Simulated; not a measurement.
Total energies of CH5BGaN (`[GaH2][N]1BC1`).

```tsv
atom	x (Å)	y (Å)	z (Å)
Ga1	0.3467	-0.8393	1.5920
N2	0.0000	0.1722	0.0985
B3	-0.2217	1.3376	-0.5768
C4	-0.2331	0.0198	-1.3693
H5	0.4965	-0.0453	2.9262
H6	0.4571	-2.3820	1.3860
H7	-0.3067	2.5108	-0.4387
H8	-1.1619	-0.4697	-1.6585
H9	0.6230	-0.3042	-1.9593
```

Total charge 0; spin multiplicity 1. Correlated methods include outer-core shells of Ga, which these sets cover unevenly. Scalar relativity is left out up to krypton. All single points use the PBE0-D4/def2-TZVP geometry. Basis def2-TZVPP, the Gaussian-basis code of the program.

RPA on PBE orbitals: Hartree–Fock energy of these orbitals -2043.12287 Eh, correlation -1.13887 Eh (frozen core).

| functional | energy without D4 (Eh) | D4 term (kJ/mol) |
| --- | --- | --- |
| PBE | -2045.12903 | -16.7 |
| BLYP | -2045.60547 | -36.8 |
| r2SCAN | -2045.50386 | -3.9 |
| B97M-V | -2045.22762 | – |
| PBE0 | -2045.18395 | -14.0 |
| B3LYP | -2045.64944 | -27.1 |
| r2SCANh | -2045.48771 | -4.2 |
| r2SCAN0 | -2045.46490 | -4.7 |
| HSE06 (plane-wave form) | -2045.17609 | -13.1 |
| LC-ωPBE | -2045.25605 | – |
| ωB97X-V | -2045.37809 | – |
| ωB97M-V | -2045.42712 | – |
| B2PLYP | -2045.11644 | – |
| PBE-QIDH | -2044.82808 | – |

Q: Give the same for LDA (SPW92), revPBE, BHLYP, CAM-B3LYP. (An estimate is asked.)

A: The calculation gave: 
```json
{"functional": "LDA (SPW92)", "energy without D4 (Eh)": "-2041.44159", "D4 term (kJ/mol)": "–"}
{"functional": "revPBE", "energy without D4 (Eh)": "-2045.41194", "D4 term (kJ/mol)": "-50.4"}
{"functional": "BHLYP", "energy without D4 (Eh)": "-2045.49215", "D4 term (kJ/mol)": "-21.4"}
{"functional": "CAM-B3LYP", "energy without D4 (Eh)": "-2045.64269", "D4 term (kJ/mol)": "-14.3"}
```

B3LYP takes the VWN-RPA correlation (the form of Gaussian; ORCA's B3LYP/G). HSE06 is the plane-wave form, built on full-range PBE exchange. The double hybrids freeze the cores in their second-order part.

LC-ωPBE has ω = 0.4 bohr⁻¹.

Wall times of runs on this molecule (9 atoms): LC-wPBE/def2-TZVPP single point, 3.9 s; PBE0-D4/def2-TZVPP single point, 4.2 s; wB97X-V/def2-TZVPP single point, 12 s; wB97M-V/def2-TZVPP single point, 18 s; PBE0-D4/def2-TZVP relaxation, 68 s; PBE0-D4/def2-TZVP vibrational analysis, 3.1 min. They ran on 2 threads of Arm Neoverse V1. The hosts were shared with other jobs. The program was a development build.
